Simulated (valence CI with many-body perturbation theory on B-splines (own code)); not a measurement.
**E1 line list for Og LIII**

Calculated by configuration interaction combined with many-body perturbation theory (CI+MBPT): six valence electrons over a frozen Dirac-Fock core [Kr] 4d10 4f14, a basis of 9 s, 9 p, 8 d, 6 f, 3 g, 1 h functions for each j, with the one-electron correlation potential Σ1, the two-electron term Σ2, the three-electron term Σ3, Breit, model QED; selected CI, second order for the rest, scaled by the run's own slope (own B-spline code, finite nucleus).

No measured spectrum was set against this ion. As an estimate, large intervals hold to a few tenths of a per cent, small ones and those within an open d or f shell to about a per cent. The list stops below the first excitations out of the core. The start configuration was taken from a lighter ion of the sequence.

Lines 1 to 27 of 27 in falling wavelength, among levels below 413.23 eV, chosen from the strongest by gf and those to the six lowest levels. Wavelengths and rates use the calculated energies. Electric multipoles are in the length gauge with retardation, E1 and E2 with the static RPA response of the core. Weak lines are less certain than strong ones. Lines between different terms over intervals too small for the method are left out, as are lines whose strength nearly cancels. The highest levels of a list are the least certain.

Levels are named by their leading jj configuration (3d3/2^4 stands for four electrons in 3d with j = 3/2), which in mixed levels can hold well under half, so a name can repeat and another be missing.

| λ vac (nm) | Upper | Lower | A (s⁻¹) | S (a.u.) with core polarisation | S without |
| --- | --- | --- | --- | --- | --- |
| 11.01 | (5s^2 5p1/2^2 5d3/2^2) J=2 | (5s^2 5p1/2^2 5p3/2 5d5/2) J=1 | 1.23e+08 | 4.06e-04 | 4.43e-04 |
| 10.79 | (5s^2 5p1/2 5p3/2^3) J=1 | (5s^2 5p1/2^2 5p3/2 5d5/2) J=1 | 2.95e+05 | 5.50e-07 | 6.00e-07 |
| 10.67 | (5s^2 5p1/2^2 5d3/2^2) J=2 | (5s^2 5p1/2^2 5p3/2 5d5/2) J=3 | 6.81e+07 | 2.04e-04 | 2.29e-04 |
| 10.47 | (5s^2 5p1/2 5p3/2^3) J=2 | (5s^2 5p1/2^2 5p3/2 5d5/2) J=1 | 2.70e+06 | 7.67e-06 | 9.38e-06 |
| 10.23 | (5s^2 5p1/2^2 5d3/2^2) J=0 | (5s^2 5p1/2^2 5p3/2 5d5/2) J=1 | 5.33e+07 | 2.81e-05 | 3.07e-05 |
| 10.17 | (5s^2 5p1/2 5p3/2^3) J=2 | (5s^2 5p1/2^2 5p3/2 5d5/2) J=3 | 6.67e+05 | 1.73e-06 | 2.11e-06 |
| 9.874 | (5s^2 5p1/2^2 5d3/2^2) J=2 | (5s^2 5p1/2^2 5p3/2 5d5/2) J=2 | 7.08e+06 | 1.68e-05 | 1.96e-05 |
| 9.702 | (5s^2 5p1/2 5p3/2^3) J=1 | (5s^2 5p1/2^2 5p3/2 5d5/2) J=2 | 4.12e+06 | 5.57e-06 | 7.13e-06 |
| 9.443 | (5s^2 5p1/2 5p3/2^3) J=2 | (5s^2 5p1/2^2 5p3/2 5d5/2) J=2 | 7.42e+06 | 1.54e-05 | 1.93e-05 |
| 6.745 | (5s^2 5p1/2^2 5p3/2 5d3/2) J=1 | (5s^2 5p1/2^2 5p3/2^2) J=0 | 3.24e+10 | 1.47e-02 | 1.64e-02 |
| 6.607 | (5s^2 5p1/2^2 5d3/2^2) J=2 | (5s^2 5p1/2^2 5p3/2 5d3/2) J=3 | 3.67e+10 | 2.61e-02 | 2.91e-02 |
| 6.599 | (5s^2 5p1/2^2 5d3/2^2) J=2 | (5s^2 5p1/2^2 5p3/2 5d3/2) J=1 | 4.67e+10 | 3.31e-02 | 3.68e-02 |
| 6.574 | (5s^2 5p1/2^2 5p3/2 5d3/2) J=2 | (5s^2 5p1/2^2 5p3/2^2) J=2 | 4.68e+10 | 3.28e-02 | 3.65e-02 |
| 6.522 | (5s^2 5p1/2 5p3/2^3) J=1 | (5s^2 5p1/2^2 5p3/2 5d3/2) J=1 | 2.03e+07 | 8.32e-06 | 8.17e-06 |
| 6.480 | (5s^2 5p1/2 5p3/2^3) J=1 | (5s^2 5p1/2^2 5p3/2 5d3/2) J=0 | 6.93e+05 | 2.79e-07 | 2.98e-07 |
| 6.469 | (5s^2 5p1/2^2 5d3/2^2) J=2 | (5s^2 5p1/2^2 5p3/2 5d3/2) J=2 | 5.05e+10 | 3.37e-02 | 3.76e-02 |
| 6.445 | (5s^2 5p1/2^2 5p3/2 5d3/2) J=1 | (5s^2 5p1/2^2 5p3/2^2) J=2 | 8.32e+10 | 3.30e-02 | 3.67e-02 |
| 6.438 | (5s^2 5p1/2^2 5p3/2 5d3/2) J=3 | (5s^2 5p1/2^2 5p3/2^2) J=2 | 1.20e+10 | 1.10e-02 | 1.23e-02 |
| 6.411 | (5s^2 5p1/2 5p3/2^3) J=2 | (5s^2 5p1/2^2 5p3/2 5d3/2) J=3 | 8.08e+04 | 5.25e-08 | 1.04e-07 |
| 6.404 | (5s^2 5p1/2 5p3/2^3) J=2 | (5s^2 5p1/2^2 5p3/2 5d3/2) J=1 | 1.92e+06 | 1.25e-06 | 7.85e-07 |
| 6.395 | (5s^2 5p1/2 5p3/2^3) J=1 | (5s^2 5p1/2^2 5p3/2 5d3/2) J=2 | 6.11e+06 | 2.36e-06 | 2.71e-06 |
| 6.312 | (5s^2 5p1/2^2 5d3/2^2) J=0 | (5s^2 5p1/2^2 5p3/2 5d3/2) J=1 | 1.67e+11 | 2.07e-02 | 2.30e-02 |
| 6.281 | (5s^2 5p1/2 5p3/2^3) J=2 | (5s^2 5p1/2^2 5p3/2 5d3/2) J=2 | 2.41e+07 | 1.48e-05 | 1.45e-05 |
| 4.868 | (5s^2 5p1/2^2 5p3/2 5d5/2) J=2 | (5s^2 5p1/2^2 5p3/2^2) J=2 | 7.77e+11 | 2.21e-01 | 2.45e-01 |
| 4.786 | (5s^2 5p1/2^2 5p3/2 5d5/2) J=1 | (5s^2 5p1/2^2 5p3/2^2) J=0 | 1.19e+12 | 1.93e-01 | 2.14e-01 |
| 4.695 | (5s^2 5p1/2^2 5p3/2 5d5/2) J=3 | (5s^2 5p1/2^2 5p3/2^2) J=2 | 2.12e+12 | 7.59e-01 | 8.42e-01 |
| 4.633 | (5s^2 5p1/2^2 5p3/2 5d5/2) J=1 | (5s^2 5p1/2^2 5p3/2^2) J=2 | 1.20e+11 | 1.77e-02 | 1.97e-02 |

Timing: the run behind this took 8.7 min (wall time) on one thread of Intel Xeon at 2.3 GHz. The host was shared with other jobs.
